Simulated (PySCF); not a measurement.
PySCF job for In(H)2(Cl)(OMe2) (C2H8ClInO), SMILES COC.[Cl][InH2] (of its parts, which are bonded in the computed structure), neutral, multiplicity 1, TDDFT-LC-ωPBE/def2-SVPD. Coordinates come from a PBE-D3(BJ)/def2-SVP optimisation. The def2 effective core potentials stand for the cores of In; spin–orbit coupling is left out.

```python
import numpy as np
from pyscf import gto, scf, dft, tdscf

mol = gto.M(
    atom='''
    In   -0.58232978   -0.75666405    0.00000000
    H    -1.21711144   -0.96331670   -1.59825629
    H    -1.21711144   -0.96331670    1.59825628
    Cl    1.84742492   -0.78547408   -0.00000000
    C     0.13767889    2.14262373    1.19150876
    O    -0.47192874    1.62965238   -0.00000001
    C     0.13767888    2.14262372   -1.19150876
    H     0.07068609    3.25172436    1.20035452
    H    -0.42728644    1.73182221    2.04877854
    H     1.19932116    1.82021706    1.25868948
    H     1.19932115    1.82021706   -1.25868948
    H     0.07068608    3.25172436   -1.20035452
    H    -0.42728644    1.73182221   -2.04877854
    ''',
    basis='def2-SVPD',
    ecp={'In': 'def2-svp'},
    charge=0,
    spin=0,
    symmetry=True,
    max_memory=1600,
    verbose=4,
)
mf = dft.RKS(mol, xc='lc_wpbe').density_fit(auxbasis='def2-universal-jkfit')
mf.grids.level = 3
mf.conv_tol = 1e-9
mf.max_cycle = 100
mf.kernel()
mf.grids = dft.Grids(mol).set(level=1).build(with_non0tab=True)  # coarser grid for the response kernel
td = tdscf.TDDFT(mf)
td.singlet = True
td.nstates = 10
td.conv_tol = 1e-4
td.positive_eig_threshold = 1e-6
td.kernel(x0=td.get_init_guess(mf, 15))
td.analyze()
tt = tdscf.TDA(mf)
tt.singlet = False
tt.nstates = 4
tt.conv_tol = 1e-4
tt.positive_eig_threshold = 1e-6
tt.kernel(x0=tt.get_init_guess(mf, 9))
tt.analyze(verbose=3)
```

Log of the run:

```
PySCF version 2.14.0

[INPUT] verbose = 4
[INPUT] num. atoms = 13
[INPUT] num. electrons = 66
[INPUT] charge = 0
[INPUT] spin (= nelec alpha-beta = 2S) = 0
[INPUT] symmetry True subgroup None
[INPUT] Mole.unit = angstrom
[INPUT] Symbol           X                Y                Z      unit          X                Y                Z       unit  Magmom
[INPUT]  1 In    -0.582329780000  -0.756664050000   0.000000000000 AA   -1.100443798378  -1.429887822804   0.000000000000 Bohr   0.0
[INPUT]  2 H     -1.217111440000  -0.963316700000  -1.598256290000 AA   -2.300007284675  -1.820404734220  -3.020266664963 Bohr   0.0
[INPUT]  3 H     -1.217111440000  -0.963316700000   1.598256280000 AA   -2.300007284675  -1.820404734220   3.020266646066 Bohr   0.0
[INPUT]  4 Cl     1.847424920000  -0.785474080000   0.000000000000 AA    3.491127134497  -1.484330889145   0.000000000000 Bohr   0.0
[INPUT]  5 C      0.137678890000   2.142623730000   1.191508760000 AA    0.260175395234   4.048972037694   2.251625231420 Bohr   0.0
[INPUT]  6 O     -0.471928740000   1.629652380000  -0.000000010000 AA   -0.891816068911   3.079596676446  -0.000000018897 Bohr   0.0
[INPUT]  7 C      0.137678880000   2.142623720000  -1.191508760000 AA    0.260175376337   4.048972018797  -2.251625231420 Bohr   0.0
[INPUT]  8 H      0.070686090000   3.251724360000   1.200354520000 AA    0.133577350916   6.144868472977   2.268341295184 Bohr   0.0
[INPUT]  9 H     -0.427286440000   1.731822210000   2.048778540000 AA   -0.807454348340   3.272669673339   3.871630330486 Bohr   0.0
[INPUT] 10 H      1.199321160000   1.820217060000   1.258689480000 AA    2.266388527796   3.439711730661   2.378578393071 Bohr   0.0
[INPUT] 11 H      1.199321150000   1.820217060000  -1.258689480000 AA    2.266388508898   3.439711730661  -2.378578393071 Bohr   0.0
[INPUT] 12 H      0.070686080000   3.251724360000  -1.200354520000 AA    0.133577332019   6.144868472977  -2.268341295184 Bohr   0.0
[INPUT] 13 H     -0.427286440000   1.731822210000  -2.048778540000 AA   -0.807454348340   3.272669673339  -3.871630330486 Bohr   0.0

nuclear repulsion = 349.70834003096
point group symmetry = Cs
symmetry origin: [-3.21655511e-09 -4.22172867e-09 -1.80931224e-09]
symmetry axis x: [ 1.00000000e+00 -4.28816120e-09  3.15551085e-09]
symmetry axis y: [-4.28816120e-09 -1.00000000e+00  4.32319784e-10]
symmetry axis z: [-3.15551085e-09  4.32319845e-10  1.00000000e+00]
num. orbitals of irrep A' = 109
num. orbitals of irrep A" = 77
number of shells = 80
number of NR pGTOs = 285
number of NR cGTOs = 186
basis = def2-SVPD
ecp = {'In': 'def2-svp'}


[settings echo left out]
init E= -784.467339435786
HOMO (A') = -0.597701268072527  LUMO (A') = -0.462622582557374  gap/eV = 3.67568
cycle= 1 E= -805.449841395128  delta_E=  -21  |g|= 1.81  |ddm|= 14.7
HOMO (A") = -0.217655020029289  LUMO (A') = 0.0549623519945244  gap/eV = 7.41830
cycle= 2 E= -805.865008197524  delta_E= -0.415  |g|= 1.39  |ddm|= 8.71
HOMO (A") = -0.360964346489222  LUMO (A') = 0.0541262784022727  gap/eV = 11.29519
cycle= 3 E= -806.17872949343  delta_E= -0.314  |g|= 0.138  |ddm|= 2.52
HOMO (A") = -0.383475519288519  LUMO (A') = 0.0480799345368405  gap/eV = 11.74322
cycle= 4 E= -806.180923086792  delta_E= -0.00219  |g|= 0.099  |ddm|= 0.201
HOMO (A") = -0.385512178227971  LUMO (A') = 0.0455299493183865  gap/eV = 11.72925
cycle= 5 E= -806.182768276846  delta_E= -0.00185  |g|= 0.0109  |ddm|= 0.103
HOMO (A") = -0.383964672386217  LUMO (A') = 0.0458927625126329  gap/eV = 11.69702
cycle= 6 E= -806.182810466293  delta_E= -4.22e-05  |g|= 0.00316  |ddm|= 0.0248
HOMO (A") = -0.384578495438388  LUMO (A') = 0.045965341700955  gap/eV = 11.71569
cycle= 7 E= -806.182815033685  delta_E= -4.57e-06  |g|= 0.00068  |ddm|= 0.00928
HOMO (A") = -0.384488401586648  LUMO (A') = 0.0459421921577532  gap/eV = 11.71261
cycle= 8 E= -806.182815393552  delta_E= -3.6e-07  |g|= 0.000205  |ddm|= 0.0021
HOMO (A") = -0.384485253560241  LUMO (A') = 0.045950334364793  gap/eV = 11.71275
cycle= 9 E= -806.182815423366  delta_E= -2.98e-08  |g|= 5.14e-05  |ddm|= 0.000634
HOMO (A") = -0.384491638220849  LUMO (A') = 0.0459480162702426  gap/eV = 11.71286
cycle= 10 E= -806.182815425135  delta_E= -1.77e-09  |g|= 1.78e-05  |ddm|= 0.000156
HOMO (A") = -0.384490906893534  LUMO (A') = 0.0459477682294594  gap/eV = 11.71283
cycle= 11 E= -806.182815425314  delta_E= -1.8e-10  |g|= 4.21e-06  |ddm|= 5.44e-05
HOMO (A") = -0.384491291326281  LUMO (A') = 0.0459477747200226  gap/eV = 11.71284
Extra cycle  E= -806.182815425325  delta_E= -1.07e-11  |g|= 2.06e-06  |ddm|= 1.3e-05
converged SCF energy = -806.182815425325
tot grids = 49720
Overwritten attributes  positive_eig_threshold  of <class 'pyscf.tdscf.rks.TDDFT'>


******** <class 'pyscf.tdscf.rks.TDDFT'> for <class 'pyscf.df.df_jk.DFSymAdaptedRKS'> ********
nstates = 10 singlet
deg_eia_thresh = 1.000e-03
wfnsym = None
conv_tol = 0.0001
eigh lindep = 1e-12
eigh level_shift = 0
eigh max_cycle = 100


Excitation energies (eV)
[6.65591372 7.15968692 7.26268497 7.67800692 7.85511647 7.92582558
 7.99062387 8.1246579  8.31043824 8.54448275]

** Singlet excitation energies and oscillator strengths **
Excited State   1:   A"      6.65591 eV    186.28 nm  f=0.0206
      30 -> 34        0.16900
      33 -> 34       -0.57433
      33 -> 35        0.27536
      33 -> 36       -0.13118
Excited State   2:  ???      7.15969 eV    173.17 nm  f=0.0341
      30 -> 34       -0.24779
      33 -> 34        0.14130
      33 -> 35        0.21434
      33 -> 36       -0.44141
      33 -> 37       -0.27741
      33 -> 38        0.19735
Excited State   3:  ???      7.26268 eV    170.71 nm  f=0.0216
      32 -> 34       -0.41195
      32 -> 35        0.30256
      32 -> 36       -0.32263
      32 -> 37       -0.26712
      32 -> 45        0.12011
Excited State   4:  ???      7.67801 eV    161.48 nm  f=0.1091
      31 -> 34       -0.60885
      31 -> 35        0.25832
Excited State   5:  ???      7.85512 eV    157.84 nm  f=0.0175
      30 -> 34        0.45022
      30 -> 35       -0.32069
      30 -> 36        0.15893
      33 -> 34        0.26721
      33 -> 35        0.20479
Excited State   6:  ???      7.92583 eV    156.43 nm  f=0.0385
      31 -> 34       -0.11353
      31 -> 36        0.12735
      31 -> 37        0.11687
      32 -> 34       -0.43363
      32 -> 36        0.29219
      32 -> 37        0.25997
      32 -> 38       -0.18887
      32 -> 43        0.13262
      32 -> 44       -0.11395
Excited State   7:  ???      7.99062 eV    155.16 nm  f=0.1435
      30 -> 34       -0.12377
      30 -> 37        0.12210
      33 -> 35        0.41038
      33 -> 36        0.38967
      33 -> 37       -0.28156
      33 -> 38       -0.11842
Excited State   8:  ???      8.12466 eV    152.60 nm  f=0.0485
      29 -> 34       -0.43829
      29 -> 35        0.18722
      29 -> 36        0.14392
      29 -> 37        0.34664
      29 -> 38       -0.11116
      29 -> 40        0.17862
      29 -> 43        0.10453
      29 -> 46       -0.11716
      31 -> 37       -0.10653
Excited State   9:  ???      8.31044 eV    149.19 nm  f=0.0045
      30 -> 34        0.30946
      30 -> 35        0.19444
      30 -> 36       -0.38979
      30 -> 37       -0.16313
      30 -> 38        0.17901
      33 -> 35       -0.15927
      33 -> 37       -0.26642
Excited State  10:  ???      8.54448 eV    145.10 nm  f=0.5790
      29 -> 34        0.11216
      31 -> 34        0.13267
      31 -> 35        0.27044
      31 -> 36       -0.34065
      31 -> 37       -0.33619
      31 -> 38        0.14341
      32 -> 34       -0.21244
      33 -> 42       -0.10431
      33 -> 47        0.10182

** Transition electric dipole moments (AU) **
state          X           Y           Z        Dip. S.      Osc.
  1         0.0000      0.0000     -0.3557      0.1266      0.0206
  2        -0.0000     -0.0000     -0.4408      0.1943      0.0341
  3        -0.1495     -0.3144     -0.0000      0.1212      0.0216
  4        -0.6158      0.4484      0.0000      0.5802      0.1091
  5        -0.0000      0.0000     -0.3015      0.0909      0.0175
  6         0.2667      0.3565      0.0000      0.1982      0.0385
  7        -0.0000     -0.0000     -0.8562      0.7331      0.1435
  8        -0.1784      0.4600     -0.0000      0.2435      0.0485
  9        -0.0000     -0.0000     -0.1488      0.0221      0.0045
 10        -1.6285     -0.3376      0.0000      2.7661      0.5790

WARN: ECP detected. Skipping calculation of transition velocity and magnetic dipole moments, which have not yet been implemented.

Overwritten attributes  positive_eig_threshold  of <class 'pyscf.tdscf.rks.TDA'>


******** <class 'pyscf.tdscf.rks.TDA'> for <class 'pyscf.df.df_jk.DFSymAdaptedRKS'> ********
nstates = 4 triplet
deg_eia_thresh = 1.000e-03
wfnsym = None
conv_tol = 0.0001
eigh lindep = 1e-12
eigh level_shift = 0
eigh max_cycle = 100


Excitation energies (eV)
[5.97143288 6.49860566 6.73340559 6.84649816]

** Triplet excitation energies and oscillator strengths **
Excited State   1:   A"      5.97143 eV    207.63 nm  f=0.0000
Excited State   2:   A"      6.49861 eV    190.79 nm  f=0.0000
Excited State   3:   A'      6.73341 eV    184.13 nm  f=0.0000
Excited State   4:   A"      6.84650 eV    181.09 nm  f=0.0000
```

The calculation finished and met its thresholds.

Cost: around 10 core-minutes (rough).
